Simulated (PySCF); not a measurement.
CH2Cl, doublet, geometry from GFN2-xTB.

Input for PySCF:
```python
from pyscf import gto, scf, dft

mol = gto.Mole()
mol.atom = '''
    C    -1.09862696    0.00303740   -0.02301348
    Cl    0.57686873   -0.00159488    0.01208396
    H    -1.60478493    0.94530203   -0.03926969
    H    -1.61022182   -0.93641342   -0.02807665
'''
mol.basis = '6-31g*'
mol.spin = 1
mol.verbose = 4
mol.build()

mf = dft.UKS(mol)
mf.xc = 'blyp'
mf.kernel()
```

Q: Estimate the HOMO energy that BLYP/6-31G* run with PySCF returns for this input.

A: -4.36 eV

Q: Give the Mulliken (on the basis functions themselves) charges in atom order at the level BLYP/6-31G*.

A: C1 -0.39, Cl2 0.03, H3 0.18, H4 0.18

Q: Estimate the nuclear repulsion energy that BLYP/6-31G* returns for this input.

A: 45.9886 Eh

Q: Estimate the dipole moment that BLYP/6-31G* returns for this input.

A: 0.96 D

These values belong to the state on which the SCF converged, which isn't shown to be the lowest.
